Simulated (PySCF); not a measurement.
Identify the unknown among the candidates.

All candidates are C2H12GeOSi2.

| technique | computed result |
| --- | --- |
| Rotational structure | rotational constants A, B, C: 1.735, 0.812, 0.569 GHz [PBE0-D3(BJ)/def2-SVP] |
| Valence photoelectron | vertical ionisation energy: 9.42 eV [ΔSCF B3LYP/def2-SVPD] |
| NMR, other nuclei | isotropic shieldings of nuclei other than C and H, by class: 306 (1 O), 376 (1 Si), 458 (1 Si), 1649 (1 Ge) ppm [GIAO B97-2/pcSseg-1] |
| 13C NMR | chemical shifts (computed TMS as zero) by class: 65.1 (1 C), 20.3 (1 C) ppm [GIAO B97-2/pcSseg-1] |
| 1H NMR | chemical shifts (computed TMS as zero) by class: 5.12 (2 H), 3.59 (3 H), 3.59 (2 H), 3.45 (2 H), 1.28 (3 H) ppm [GIAO B97-2/pcSseg-1] |
| UV, first state | lowest singlet excitation: 6.02 eV (206 nm, f = 0.140) [TDDFT B3LYP/def2-SVPD] |
| UV, strongest line | among the 10 lowest singlet transitions: S5 at 6.95 eV (179 nm, f = 0.168) [TDDFT B3LYP/def2-SVPD] |
| Triplet | lowest triplet excitation (Tamm–Dancoff): 5.36 eV [TDA B3LYP/def2-SVPD] |
| Dipole | 1.26 D [B3LYP/def2-SVPD] |

Gas-phase values; electronic properties from PySCF, density fitting. Levels stand in brackets. Isolated species at its PBE0-D3(BJ)/def2-SVP geometry (one conformer only). Relativistic effects, spin–orbit coupling among them, are left out although an element past zinc is present. NMR classes are plain means over equivalent atoms (diastereotopic ones count apart unless rotation or inversion swaps them), as if these changed places fast.

Question: Which candidate is it?
A. `C[Si@@H]([GeH3])C[SiH2]O`
B. `CO[Si@@H]([GeH3])C[SiH3]`
C. `CCO[SiH2][SiH2][GeH3]`

Answer: C. It is `CCO[SiH2][SiH2][GeH3]`. Numbering: `[CH3:1][CH2:2][O:3][SiH2:4][SiH2:5][GeH3:6]`. 2 carbons fall into 2 classes; from least to most shielded: sp3 carbon bound to oxygen [C2] (65.1 ppm), methyl carbon [C1] (20.3 ppm). Hydrogen classes from least to most shielded: 2 H on an oxygen-bound silicon, Si4 (5.12 ppm), 3 H on a germanium bonded to Si and 3 H, Ge6 (3.59 ppm), 2 H on an sp3 carbon bound to oxygen, C2 (3.59 ppm), 2 H on an SiH2 silicon, Si5 (3.45 ppm), 3 H on a methyl carbon, C1 (1.28 ppm). The other shieldings belong to: 306 ppm, silyl ether oxygen [O3]; 376 ppm, oxygen-bound silicon [Si4]; 458 ppm, SiH2 silicon [Si5]; 1649 ppm, germanium bonded to Si and 3 H [Ge6]. S1 is mainly HOMO→LUMO (weight 0.91); the largest Löwdin shares of the orbital it empties are 0.31 on the SiH2 silicon, 0.22 on the germanium bonded to Si and 3 H, 0.20 on the oxygen-bound silicon and 0.06 on a Ge–H hydrogen, of the orbital it fills 0.26 on the oxygen-bound silicon, 0.21 on the SiH2 silicon, 0.15 on the germanium bonded to Si and 3 H and 0.06 on a Ge–H hydrogen. By its constants the optimised geometry is an asymmetric top. NMR values of atoms bound to Ge lack the spin–orbit term that these neighbours bring.

The others, at the same levels:
- `CO[Si@@H]([GeH3])C[SiH3]` fails: its computed 13C shifts are 54.5 (1 C), -6.4 (1 C) ppm, 1H shifts are 5.39 (1 H), 3.97 (3 H), 3.57 (3 H), 3.39 (3 H), 0.60 (1 H), -0.41 (1 H) ppm and lowest singlet excitation is 6.52 eV (190 nm, f = 0.010) (against 6.02 eV).
- `C[Si@@H]([GeH3])C[SiH2]O` fails: its computed 13C shifts are -0.1 (1 C), -2.0 (1 C) ppm, 1H shifts are 4.98 (1 H), 4.83 (1 H), 4.48 (1 H), 3.40 (3 H), 0.51 (1 H), 0.42 (1 H), 0.33 (3 H), -0.39 (1 H) ppm and lowest singlet excitation is 6.58 eV (188 nm, f = 0.017) (against 6.02 eV).

Each candidate is one conformer, not necessarily the lowest. Dipoles, sizes and rotational constants follow the conformer. The torsions of the flexible species, by atom-mapped SMILES:
- `[CH3:1][CH2:2][O:3][SiH2:4][SiH2:5][GeH3:6]`: C1–C2–O3–Si4 -178°, C2–O3–Si4–Si5 -178°, O3–Si4–Si5–Ge6 -4°
- `[CH3:1][O:2][Si@@H:3]([GeH3:4])[CH2:5][SiH3:6]`: C1–O2–Si3–Ge4 172°, O2–Si3–C5–Si6 -45°
- `[CH3:1][Si@@H:2]([GeH3:3])[CH2:4][SiH2:5][OH:6]`: C1–Si2–C4–Si5 -49°, Si2–C4–Si5–O6 69°, H–O6–Si5–C4 -68°

Wall times with 18 atoms in the input: B97-2/pcSseg-1 NMR shielding (3 runs), 33 to 54 s each; PBE0-D3(BJ)/def2-SVP geometry optimisation, 4.6 min; TDDFT B3LYP/def2-SVPD (3 runs), 6.4 to 11 min each. They ran on one thread of Arm Neoverse N1 or Arm Neoverse V1. The times give a sense of scale, and aren't a controlled comparison. The hosts were shared with other jobs.
